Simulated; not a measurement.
The numbers below are computed, except where a source is named.
Problem. Coulomb parameter of the 5d shell of the osmium ion Os+ in the model configuration [Xe] 4f14 5d4 6s1 6p2, as a second difference U = [E(n + 0.5) + E(n - 0.5) - 2 E(n)] / (0.5)^2 with all orbitals relaxed. "Bare": the charge of the atom changes with n. "Screened": the 6p shell takes up the change at fixed total charge, which measures U(5d,5d) + U(6p,6p) - 2 U(5d,6p). Level of theory: scalar-relativistic Kohn-Sham, r2SCAN, spin-unpolarised, spherical densities, finite nucleus; meta-GGA in the generalised Kohn-Sham scheme; Fermi nuclear charge, rms radius 5.4126 fm (a radial shooting solver on a logarithmic mesh with Libxc functionals). Estimate both.

Solution. U(bare) = 10.847 eV, U(screened by 6p) = 2.126 eV, against the Slater integral F0(5d,5d) = 15.274 eV with frozen orbitals.

Run times: 5 timed runs behind this took 0.11 s of wall time each, on one thread (processor not recorded).
